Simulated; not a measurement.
An input meant for Ca₄O₃²⁺ (charge 2, singlet; atoms displaced at random, 0.03 Å in each coordinate).

```yaml
crystal:
  periodic: [false, false, false]
  atoms:
    - {symbol: Ca, position_ang: [0.562777, -2.028178, -0.726115]}
    - {symbol: Ca, position_ang: [-0.901775, -0.186054, 1.973979]}
    - {symbol: Ca, position_ang: [-1.027500, 0.776940, -1.006407]}
    - {symbol: Ca, position_ang: [1.828608, 1.191895, 0.251317]}
    - {symbol: O, position_ang: [-0.221351, 1.457245, 0.868881]}
    - {symbol: O, position_ang: [1.006368, 0.016422, -1.315773]}
    - {symbol: O, position_ang: [-1.216700, -1.170840, 0.074937]}
basis:
  gaussian: {orbitals: x2c-TZVPPall}
total_charge: 2
hamiltonian: {xc: {name: HF}}
correlation: {active_space: {window: {electrons: 3, orbitals: 2}}}
scf: {lower_state_search: off}
```

```sh
$ dft run in.yaml --threads 4 --pin off --events-out ev --progress --plain --max-ram 4787MiB
```

Shortened log:

```
Functional definition: HF
2136 factors; integrals over basis functions are off by at most 8.1e-4 eV
mean field evaluation 1: about -80045.9501 eV, gradient 1.6e2 eV
mean field evaluation 2: about -80046.0283 eV, gradient 1.6e2 eV
mean field evaluation 4: about -80086.1174 eV, gradient 3.8e1 eV
mean field evaluation 8: about -80089.5548 eV, gradient 9.7e-1 eV
mean field evaluation 16: about -80089.6204 eV, gradient 5.2e-6 eV
mean field -80089.62042138 eV, -2943.2392637910 hartree, gradient 5.2e-6 eV, S^2 0.000000; 0 other end points of the search recorded, 0 dependent functions left out
reference -80089.62042138 eV, -2943.2392637910 hartree; 51, 51 occupied and 186, 186 virtual orbitals, 2136 factors
Error: 3 electrons in 2 orbitals form no window around the highest filled level of the reference
```

Problem. Something in this input is off. What?

Solution. The active space doesn't fit the electrons. The run stopped with an error.

The run behind this (7 atoms in its input) lasted 4.3 s of wall time on 4 threads of Arm Neoverse V1. The host was shared, and the program was a development build.
